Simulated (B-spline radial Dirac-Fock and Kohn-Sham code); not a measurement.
## Ionisation of each subshell: Es²⁺

System: einsteinium as Es²⁺ in the configuration [Rn] 5f11; nuclear rms radius 5.8505 fm (A = 252).

Method: relaxed Dirac-Fock hole states (ΔSCF) with Breit and QED corrections and a finite nucleus. Computed with a radial finite-basis atomic code. Correlation and solid-state effects are left out. Energies are counted from the vacuum level. Subshells whose hole state is unreliable or did not converge are left out.

All terms are in eV, carry their sign (relaxation lowers the binding energy) and add up to the binding energy; ⟨r⟩ is the mean radius of the orbital in the initial state.

```tsv
subshell	−ε (Koopmans)	relaxation	Gaunt	retardation	QED	binding energy	⟨r⟩ (bohr)
1s	139482.5	-114.01	-689.43	67.18	-333.72	138412.5	0.012
2s	27019.6	-69.14	-87.41	7.01	-58.04	26812.0	0.050
2p1/2	26099.8	-75.54	-146.28	12.99	-6.81	25884.2	0.040
2p3/2	20545.2	-67.84	-88.70	22.07	-8.09	20402.6	0.052
3s	7079.1	-40.71	-17.96	1.50	-13.62	7008.3	0.131
3p1/2	6658.6	-42.53	-29.71	2.10	-2.03	6586.4	0.123
3p3/2	5342.5	-38.24	-17.49	4.59	-2.26	5289.1	0.143
3d3/2	4692.1	-42.27	-13.22	1.34	0.87	4638.8	0.123
3d5/2	4439.0	-40.92	-9.35	1.46	0.26	4390.5	0.129
4s	1936.8	-20.70	-4.35	0.37	-3.72	1908.4	0.284
4p1/2	1741.4	-20.96	-7.26	0.48	-0.48	1713.2	0.281
4p3/2	1381.7	-18.68	-3.84	1.14	-0.56	1359.7	0.318
4d3/2	1073.9	-19.13	-2.34	0.20	0.25	1052.9	0.312
4d5/2	1009.3	-18.48	-1.39	0.24	0.10	989.8	0.323
5s	470.0	-9.46	-1.04	0.08	-0.98	458.6	0.583
5p1/2	388.0	-9.10	-1.68	0.10	-0.10	377.2	0.602
5p3/2	296.6	-7.66	-0.79	0.27	-0.12	288.3	0.679
5d3/2	174.1	-6.68	-0.33	0.02	0.07	167.2	0.747
5d5/2	160.1	-6.23	-0.13	0.03	0.03	153.8	0.775
5f	25.85	-3.38	0.12	-0.03	0.03	22.60	1.145
6s	83.54	-1.94	-0.20	0.01	-0.20	81.21	1.302
6p1/2	56.95	-1.62	-0.27	0.01	-0.02	55.06	1.435
6p3/2	41.55	-0.98	-0.10	0.04	-0.01	40.50	1.697
```

For the deepest level, K (1s), the Breit terms make up -0.450 % of the binding energy, QED -0.241 % and orbital relaxation -0.082 %.

Spin-orbit splittings: 2p 5481.6 eV, 3p 1297.4 eV, 3d 248.4 eV, 4p 353.5 eV, 4d 63.13 eV, 5p 88.94 eV, 5d 13.39 eV.

Going to the tabulated ground configuration of the next ion removes an electron from O6,7 (5f), computed at 22.60 eV. NIST lists 22.7 ± 0.4 eV as the ionisation energy of this species (semi-empirical), +0.10 eV from the computed value, within the stated uncertainty.
